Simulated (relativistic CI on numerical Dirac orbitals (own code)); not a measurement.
## Line list: Electric-dipole lines, Db⁷⁹⁺

Calculated at this level of theory: Dirac-Coulomb-Breit CI, orbitals from a KLI potential per configuration, model QED, unscaled Slater integrals (own radial code, finite nucleus).

Configurations in the expansion (outside the closed core [Ne]): 3s2 3p6 3d8, 3s2 3p5 3d9, 3s2 3p4 3d10, 3s 3p6 3d9, 3p6 3d10, 3s 3p5 3d10, 3s2 3p6 3d7 4s, 3s2 3p6 3d7 4p, 3s2 3p4 3d9 4s, 3s2 3p6 3d7 4d, 3s2 3p5 3d8 4s, 3s2 3p6 3d7 4f, 3s2 3p4 3d9 4p, 3s2 3p6 3d6 4s2, 3s2 3p5 3d8 4p, 3s2 3p4 3d9 4d, 3s2 3p6 3d6 4s 4p, 3s 3p5 3d9 4s, 3s2 3p5 3d8 4d, 3s2 3p6 3d6 4s 4d, 3s2 3p6 3d7 5s, 3s2 3p6 3d6 4p2, 3s 3p5 3d9 4p, 3s2 3p5 3d8 4f, 3s2 3p5 3d7 4s2, 3s 3p6 3d8 4s, 3s2 3p6 3d7 5p, 3s2 3p6 3d6 4p 4d, 3s 3p5 3d9 4d, 3s2 3p6 3d7 5d, 3s2 3p5 3d7 4s 4p, 3s2 3p6 3d7 5f, 3s2 3p6 3d7 5g, 3p6 3d9 4s, 3s 3p6 3d8 4p, 3s2 3p4 3d8 4s2. Levels of other configurations are missing.

| λ vac (Å) | Lower | Upper | A (s⁻¹) | gf | Branching (%) |
| --- | --- | --- | --- | --- | --- |
| 2.3529 | 3s2 3p6 3d8 3F_4 [1] | 3s2 3p6 3d7 4f 3G°_5 [342] | 1.13e+15 | 1.03e+01 | 100.0 |
| 2.3569 | 3s2 3p6 3d8 1D_2 [2] | 3s2 3p6 3d7 4f 1F°_3 [344] | 1.28e+15 | 7.45e+00 | 99.0 |
| 2.3586 | 3s2 3p6 3d8 3F_4 [1] | 3s2 3p6 3d7 4f 3F°_4 [339] | 5.36e+14 | 4.02e+00 | 99.9 |
| 2.3604 | 3s2 3p6 3d8 3F_4 [1] | 3s2 3p6 3d7 4f 3G°_5 [338] | 3.01e+14 | 2.76e+00 | 99.9 |
| 2.3636 | 3s2 3p6 3d8 1D_2 [2] | 3s2 3p6 3d7 4f 1D°_2 [341] | 5.33e+14 | 2.23e+00 | 99.9 |
| 2.3639 | 3s2 3p6 3d8 3F_4 [1] | 3s2 3p6 3d7 4f 3F°_4 [333] | 5.31e+14 | 4.00e+00 | 99.9 |
| 2.3652 | 3s2 3p6 3d8 1S_0 [3] | 3s2 3p6 3d7 4f 3D°_1 [360] | 1.08e+15 | 2.72e+00 | 91.9 |
| 2.3680 | 3s2 3p6 3d8 1D_2 [2] | 3s2 3p6 3d7 4f 3D°_2 [337] | 3.06e+14 | 1.28e+00 | 99.8 |
| 2.3697 | 3s2 3p6 3d8 1D_2 [2] | 3s2 3p6 3d7 4f 3P°_1 [334] | 7.45e+14 | 1.88e+00 | 97.8 |
| 2.3720 | 3s2 3p6 3d8 3F_4 [1] | 3s2 3p6 3d7 4f 3D°_3 [324] | 4.01e+14 | 2.37e+00 | 99.7 |
| 2.6797 | 3s2 3p6 3d8 3F_4 [1] | 3s2 3p5 3d8 4s 3F°_4 [121] | 6.09e+13 | 5.90e-01 | 87.7 |
| 2.6854 | 3s2 3p6 3d8 1G_4 [6] | 3s2 3p5 3d8 4s 1H°_5 [225] | 1.09e+14 | 1.30e+00 | 96.5 |
| 2.6945 | 3s2 3p6 3d8 1D_2 [2] | 3s2 3p5 3d8 4s 1F°_3 [119] | 9.81e+13 | 7.47e-01 | 94.1 |
| 2.6977 | 3s2 3p6 3d8 3F_4 [1] | 3s2 3p5 3d8 4s 3G°_5 [112] | 1.27e+14 | 1.52e+00 | 99.5 |
| 2.7087 | 3s2 3p6 3d8 3F_4 [1] | 3s2 3p6 3d7 4p 3D°_3 [99] | 7.52e+13 | 5.79e-01 | 80.5 |
| 2.7109 | 3s2 3p6 3d8 3F_2 [8] | 3s2 3p6 3d7 4p 3G°_3 [359] | 1.20e+14 | 9.22e-01 | 91.0 |
| 2.7183 | 3s2 3p6 3d8 3F_4 [1] | 3s2 3p6 3d7 4p 3F°_4 [95] | 1.01e+14 | 1.01e+00 | 92.3 |
| 2.9288 | 3s2 3p6 3d8 3F_4 [1] | 3s2 3p6 3d7 4p 3G°_5 [69] | 5.98e+13 | 8.47e-01 | 99.8 |
| 2.9374 | 3s2 3p6 3d8 1G_4 [6] | 3s2 3p6 3d7 4p 1G°_4 [110] | 7.17e+13 | 8.35e-01 | 85.2 |
| 2.9378 | 3s2 3p6 3d8 3F_4 [1] | 3s2 3p6 3d7 4p 5D°_4 [63] | 4.74e+13 | 5.52e-01 | 99.8 |
| 4.8760 | 3s2 3p6 3d8 3F_2 [8] | 3s2 3p5 3d9 3D°_1 [23] | 9.59e+13 | 1.03e+00 | 72.9 |
| 4.8939 | 3s2 3p6 3d8 3F_3 [4] | 3s2 3p5 3d9 3F°_3 [21] | 3.04e+13 | 7.63e-01 | 26.2 |
| 4.9104 | 3s2 3p5 3d9 3F°_3 [16] | 3s2 3p4 3d10 1D_2 [36] | 1.12e+14 | 2.02e+00 | 76.4 |
| 4.9113 | 3s2 3p6 3d8 3F_3 [4] | 3s2 3p5 3d9 3P°_2 [20] | 3.59e+13 | 6.50e-01 | 32.5 |
| 4.9351 | 3s2 3p6 3d8 1G_4 [6] | 3s2 3p5 3d9 3F°_3 [21] | 7.71e+13 | 1.97e+00 | 66.5 |
| 4.9418 | 3s2 3p6 3d8 3P_2 [5] | 3s2 3p5 3d9 3P°_2 [20] | 4.25e+13 | 7.77e-01 | 38.4 |
| 4.9849 | 3s2 3p6 3d8 3F_2 [8] | 3s2 3p5 3d9 3F°_2 [22] | 5.37e+13 | 1.00e+00 | 99.8 |
| 5.2664 | 3s2 3p5 3d9 3F°_4 [10] | 3s 3p6 3d9 3D_3 [24] | 8.13e+13 | 2.37e+00 | 65.4 |
| 12.399 | 3s2 3p6 3d7 4p 3F°_4 [35] | 3s2 3p5 3d8 4p 3D_3 [161] | 2.18e+13 | 3.52e+00 | 93.4 |
| 12.501 | 3s2 3p6 3d7 4s 3F_4 [29] | 3s2 3p5 3d8 4s 3D°_3 [131] | 1.36e+13 | 2.22e+00 | 14.7 |
| 12.529 | 3s2 3p6 3d7 4s 5F_5 [28] | 3s2 3p5 3d8 4s 3F°_4 [126] | 1.20e+13 | 2.54e+00 | 22.6 |
| 12.643 | 3s2 3p6 3d8 3F_4 [1] | 3s2 3p5 3d9 3D°_3 [12] | 8.84e+12 | 1.48e+00 | 91.4 |
| 12.897 | 3s2 3p6 3d7 4p 3G°_5 [37] | 3s2 3p5 3d8 4p 3G_5 [151] | 1.43e+13 | 3.93e+00 | 77.5 |
| 12.974 | 3s2 3p6 3d8 1G_4 [6] | 3s2 3p5 3d9 3F°_3 [16] | 5.42e+12 | 9.57e-01 | 82.7 |
| 12.984 | 3s2 3p6 3d7 4p 3F°_4 [35] | 3s2 3p5 3d8 4p 3F_4 [148] | 1.09e+13 | 2.47e+00 | 92.6 |
| 13.075 | 3s2 3p5 3d9 3D°_3 [12] | 3s2 3p4 3d10 3P_2 [18] | 9.44e+12 | 1.21e+00 | 70.0 |
| 13.092 | 3s2 3p6 3d7 4s 5F_5 [28] | 3s2 3p5 3d8 4s 5F°_5 [120] | 9.06e+12 | 2.56e+00 | 25.3 |
| 13.136 | 3s2 3p6 3d7 4p 3G°_5 [37] | 3s2 3p6 3d7 4d 3H_6 [147] | 1.51e+13 | 5.06e+00 | 99.6 |
| 13.185 | 3s2 3p6 3d8 1D_2 [2] | 3s2 3p5 3d9 1D°_2 [11] | 4.78e+12 | 6.23e-01 | 97.2 |
| 13.200 | 3s2 3p6 3d8 3F_4 [1] | 3s2 3p5 3d9 3F°_4 [10] | 2.07e+12 | 4.87e-01 | 94.3 |
| 13.206 | 3s2 3p6 3d7 4p 3I°_6 [68] | 3s2 3p6 3d7 4d 3K_7 [276] | 1.45e+13 | 5.67e+00 | 99.6 |
| 14.042 | 3s2 3p6 3d7 4s 5F_4 [42] | 3s2 3p6 3d7 4p 5G°_5 [167] | 1.24e+13 | 4.03e+00 | 82.6 |
| 14.058 | 3s2 3p6 3d7 4s 5F_5 [44] | 3s2 3p6 3d7 4p 5G°_6 [170] | 1.23e+13 | 4.76e+00 | 97.7 |
| 14.061 | 3s2 3p6 3d7 4s 5F_5 [28] | 3s2 3p6 3d7 4p 5G°_6 [93] | 1.14e+13 | 4.39e+00 | 99.9 |
| 14.094 | 3s2 3p6 3d7 4s 3H_6 [48] | 3s2 3p6 3d7 4p 3I°_7 [176] | 1.27e+13 | 5.69e+00 | 100.0 |

Terms are leading LS components. Brackets give the number of a level in order of energy, since labels repeat. The list gives strong lines, with weight on those to low levels, without lines whose two gauges differ by over a factor of 2.5, among the lowest 400 of 7894 levels, so that lines to higher ones, which can be the strongest, are missing. Levels whose partners in the same complex of configurations lie outside the list can be far off, and so can their lines. Rates are taken at the computed energies, electric ones in the length gauge.

At this charge energies of transitions that change n are usually good to better than 1 %, and those within a shell (Δn = 0) to a few per cent.

LS names give the leading component of a level, which can be under half, so a name can repeat, a term be missing and a line seem to break the LS rules.

The run behind this took 8.4 s on one thread (processor not recorded).
